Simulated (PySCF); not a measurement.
C$_{6}$H$_{12}$N (SMILES C[C]=NC(C)(C)C), doublet, geometry from GFN2-xTB, with bond 16-6 at 1.3 times its length.

The PySCF input:
```python
from pyscf import gto, scf, dft

mol = gto.M(
    atom='''
C     2.966887    0.299943    0.039558
C     1.512445    0.523645    0.016833
N     0.614151   -0.325881    0.008267
C    -0.811858   -0.133797   -0.010894
C    -1.370656   -0.799831    1.251892
C    -1.343405   -0.850762   -1.257354
C    -1.205105    1.348740   -0.045246
H     3.412456    0.784292   -0.828733
H     3.235723   -0.761356    0.035793
H     3.380904    0.769590    0.931296
H    -1.067528   -1.843262    1.288468
H    -2.456279   -0.747479    1.255737
H    -0.990706   -0.298817    2.139416
H    -2.428578   -0.797770   -1.287615
H    -0.943001   -0.387028   -2.156066
H    -0.950669   -2.208310   -1.240240
H    -0.811153    1.858051    0.831087
H    -0.792261    1.822413   -0.932811
H    -2.287176    1.449938   -0.058971
''',
    basis='6-31g',
    charge=0,
    spin=1,
    verbose=4,
)

mf = dft.UKS(mol)
mf.xc = 'blyp'
mf.kernel()
```

Problem. What does this run give for the dipole moment, Mulliken (on the basis functions themselves) charges in atom order, HOMO energy, total energy, <S^2>, number of basis functions?

Solution. 
```json
{
 "dipole_moment": "0.55 D",
 "Mulliken (on the basis functions themselves) charges in atom order": "C1 -0.45, C2 0.14, N3 -0.30, C4 0.11, C5 -0.33, C6 -0.28, C7 -0.34, H8 0.15, H9 0.14, H10 0.15, H11 0.13, H12 0.11, H13 0.12, H14 0.12, H15 0.12, H16 0.06, H17 0.13, H18 0.12, H19 0.11",
 "HOMO energy": "-3.16 eV",
 "total_energy": "-290.2761 Eh",
 "<S^2>": "0.751",
 "number_of_basis_functions": "87"
}
```

These values belong to the state on which the SCF converged, which isn't shown to be the lowest.
